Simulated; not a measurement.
Results of a calculation; reference values are marked as such.
Species: Ts I. Configuration: [Rn] 5f14 6d10 7s2 7p5 (a chosen configuration; the ground configuration is not known). Code: a radial shooting solver on a logarithmic mesh with Libxc functionals. Model: Dirac Kohn-Sham, PBE, spin-unpolarised, spherical densities, point nucleus; open shells are shared between the two j in proportion to 2j + 1.

Radial electron density D(r) = 4 pi r^2 rho(r):

```
   r/bohr * D(r) (the largest magnitude, 245, reaches the edge; | marks zero)
 0.001814 |                                    *
 0.002129 |                                        *
 0.002518 |                                           *
 0.002955 |                                              *
 0.003468 |                                                 *
  0.00407 |                                                  *
 0.004776 |                                                  *
 0.005604 |                                                  *
 0.006577 |                                                *
 0.007718 |                                             *
 0.009057 |                                           *
  0.01063 |                                         *
  0.01247 |                                        *
  0.01464 |                                         *
  0.01718 |                                            *
  0.02016 |                                                *
  0.02365 |                                                   *
  0.02776 |                                                     *
  0.03257 |                                                   *
  0.03823 |                                                *
  0.04486 |                                             *
  0.05264 |                                            *
  0.06178 |                                               *
  0.07308 |                                                    *
  0.08576 |                                                      *
   0.1006 |                                                  *
   0.1181 |                                          *
   0.1386 |                                      *
   0.1626 |                                        *
   0.1909 |                                           *
    0.224 |                                        *
   0.2628 |                               *
   0.3084 |                      *
    0.362 |                  *
   0.4248 |                  *
   0.4985 |                 *
    0.585 |               *
   0.6865 |           *
   0.8056 |        *
   0.9453 |     *
    1.109 |    *
    1.302 |   *
    1.528 |  *
    1.793 | *
    2.121 |*
    2.489 |*
    2.921 *
    3.427 *
    4.022 *
     4.72 *
    5.539 *
      6.5 *
    7.628 *
    8.951 *
     10.5 *
```

D(r) has 5 maxima, at r = 0.00466, 0.0280, 0.0831, 0.195, 0.449 bohr, and minima at 0.0124, 0.0498, 0.143, 0.383 bohr, inside which lie 2.33, 10.42, 30.27, 63.88 electrons.

Time and hardware: the run behind this took 0.22 s of wall time on one thread (processor not recorded).
